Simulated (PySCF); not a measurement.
This PySCF input asks for the NMR shieldings of `C1C([BH][GeH2][C]#C)(SC)C1`, C₆H₁₁BGeS; the geometry comes from GFN2-xTB.

```python
import basis_set_exchange as bse
import numpy as np
from pyscf import gto, dft
from pyscf.prop import nmr

atoms = """
C    -2.863137    2.502762    0.019369
C    -2.521172    1.460655   -0.474970
Ge   -1.948037   -0.203339   -1.210191
B    -0.710961   -1.198791    0.032338
C     0.789681   -0.898461    0.009045
S     1.341291    0.594785   -0.878248
C     0.951958    1.828571    0.392395
C     1.748275   -1.352286    1.099405
C     1.734844   -2.089115   -0.179825
H    -3.171170    3.419150    0.438253
H    -1.401394    0.175294   -2.554491
H    -3.256855   -0.885233   -1.520069
H    -1.097696   -2.032765    0.758579
H     1.227553    2.793520   -0.019813
H    -0.113145    1.809240    0.610388
H     1.533480    1.623682    1.287436
H     2.590421   -0.708058    1.304974
H     1.320134   -1.816826    1.975754
H     1.293859   -3.074138   -0.218386
H     2.546923   -1.937967   -0.874982
"""
names = dict.fromkeys(["C", "Ge", "B", "S", "H"], "pcSseg-1")
basis = {el: gto.basis.parse(bse.get_basis(n, elements=[el], fmt="nwchem")) for el, n in names.items()}
mol = gto.M(atom=atoms, basis=basis, charge=0, verbose=0)
mf = dft.RKS(mol, xc="PBE0")
mf.grids.level = 2
mf.grids.alignment = dft.numint.BLKSIZE   # the property module wants whole blocks of grid points
mf.conv_tol = 1e-9
mf.kernel()

calc = nmr.RKS(mf)   # GIAO
C = mf.mo_coeff
Co = C[:, mf.mo_occ > 0]
resp = mf.gen_response(singlet=True, hermi=2)
def vind(x):   # induced exchange potential for any number of trial vectors
    d = np.einsum("pi,xij,qj->xpq", C, 2 * x.reshape(-1, C.shape[1], Co.shape[1]), Co, optimize=True)
    return np.einsum("xpq,pi,qj->xij", resp(d - d.transpose(0, 2, 1)), C, Co, optimize=True).ravel()
mo1, _ = nmr.rhf.solve_mo1(calc, with_cphf=vind)
sigma = calc.kernel(mo1)
for i, s in enumerate(sigma):   # ppm
    print("%2d %-2s %9.2f" % (i, mol.atom_pure_symbol(i), np.trace(s) / 3))
```

Question: What does it print?

Answer: 
```
 0 C      83.04
 1 C      99.94
 2 Ge   1648.83
 3 B      -6.23
 4 C     139.51
 5 S     446.10
 6 C     162.01
 7 C     157.25
 8 C     160.85
 9 H      30.00
10 H      27.12
11 H      27.66
12 H      22.95
13 H      29.81
14 H      28.58
15 H      29.42
16 H      29.93
17 H      29.87
18 H      30.10
19 H      30.03
```

These numbers come from an equivalent density-fitted implementation of the same equations, which agrees with the script to about 0.01 ppm for H and up to a few tenths of a ppm for heavy atoms, so last digits may differ.

Relativistic effects, spin–orbit coupling among them, are left out; they matter for Ge and for the light atoms bonded to it.

Size and cost of the density-fitted run: 239 basis functions, 4.6 min wall time (2.9 min CPU) on 1 thread of an Intel Xeon, shared host; peak memory 1 GiB.
